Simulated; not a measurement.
Consider the atomization: `CBO[SiH](N)F` → B• + C• + F• + 7 H• + N• + O• + Si•.

Gas-phase electronic energies from the program, PBE0-D4/def2-TZVP geometries. CCSD(T)/CBS adds triple-zeta CCSD(T) − MP2 to the extrapolated MP2 energy (def2 sets, frozen cores). This one scheme is used for every species, atoms too. Functionals use def2-TZVPP. B3LYP here is the variant with VWN-RPA as its local correlation; programs differ in this. Open shells (•) are unrestricted, without spin–orbit coupling. Spin–orbit coupling would lower the free atoms: a little for B, C, F, O, Si. One conformer a species, not always the lowest.

Question: What is ΔE at CCSD(T)/CBS? (An estimate is asked.)

Answer: the program gave: +53.69 eV.

Question: What do these levels give: PBE-D4, r2SCAN-D4, B3LYP-D4, ωB97M-V, B3LYP, HF/def2-TZVPP, MP2/def2-TZVPP, CCSD/def2-TZVPP, CCSD(T)/def2-TZVPP, HF/def2-QZVPP, HF/CBS(def2), CCSD/CBS(def2)? (Best estimate.)

Answer: the program gave: PBE-D4 54.27, r2SCAN-D4 53.72, B3LYP-D4 53.69, ωB97M-V 53.88, B3LYP 53.29, HF/def2-TZVPP 40.04, MP2/def2-TZVPP 53.31, CCSD/def2-TZVPP 51.57, CCSD(T)/def2-TZVPP 52.24, HF/def2-QZVPP 40.17, HF/CBS(def2) 40.19, CCSD/CBS(def2) 53.03 eV.

Largest T1 diagnostic among the species: 0.014.

From PBE to PBE0 (25 % exact exchange), in def2-TZVPP and without D4, ΔE moves by −0.83 eV: exact exchange takes away binding that semilocal exchange gives to molecules. The D4 term adds +0.40 eV with B3LYP and +0.21 eV with PBE0; it sums over pairs of atoms, weighted by their polarisabilities, and B3LYP, whose exchange is more repulsive, gets the larger term. In def2-TZVPP, CCSD(T) changes the Hartree–Fock value by +12.20 eV (the triples alone add +0.67 eV) and MP2 changes it by +13.27 eV; breaking electron pairs costs correlation energy, which Hartree–Fock lacks.

For atomizations the MP2-based limit and the directly extrapolated one differ by several kJ/mol either way, and by 10 to 25 for some Ge, Se and Sn compounds, so smaller differences from it don't rank the levels.

Wall times of runs on species here (13 atoms): B3LYP-D4/def2-TZVPP single point, 1.9 s; PBE0-D4/def2-TZVPP single point, 2.2 s; PBE-D4/def2-TZVPP single point, 2.7 s; wB97M-V/def2-TZVPP single point, 3.1 s; CCSD(T)/def2-TZVPP single point, 4.2 s; PBE0-D4/def2-TZVP relaxation, 32 s. They ran on one NVIDIA H100 GPU, with 2 threads of AMD EPYC 7R13. The hosts and some GPUs were shared, so the times are rough. The program was a development build.
